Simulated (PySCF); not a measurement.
No⁶⁷⁺: ionisation energy

No⁶⁷⁺ [Ar] 3d10 4s2 4p5 [4p1/2^2 4p3/2^3, M_J = 3/2] → No⁶⁸⁺ [Ar] 3d10 4s2 4p4 [4p1/2^2 4p3/2^2, M_J = 2], as a difference of total energies. All numbers are calculated (PySCF 2.14, the two-component X2C-1e Hamiltonian, in an even-tempered Gaussian basis (15 s from 13 bohr⁻², ratio 2.8; 14 p from 17 bohr⁻², ratio 2.8; 9 d from 30 bohr⁻², ratio 2.8; 4 f from 73 bohr⁻², ratio 3)). Correlated levels: [Ne] frozen; the 74 highest virtual spinors dropped. "Screened" scales the spin-orbit matrix elements by Boettger's factors to mimic the two-electron term; Breit and QED terms are absent.

```csv
method,ionisation energy (eV)
GHF (screened spin-orbit),4924.7
GMP2 (screened spin-orbit),4926.1
```

Breit and QED terms and the two-electron picture change are absent.

The labels give the starting determinants; with spin-orbit coupling the two ends relaxed to ⟨J²⟩ = 3.75, ⟨L²⟩ = 2.30, ⟨S²⟩ = 1.05 and ⟨J²⟩ = 6.00, ⟨L²⟩ = 3.56, ⟨S²⟩ = 1.61.

For comparison: 4930 ± 40 eV (theoretical estimate listed by NIST; NIST Atomic Spectra Database, ionization energies).
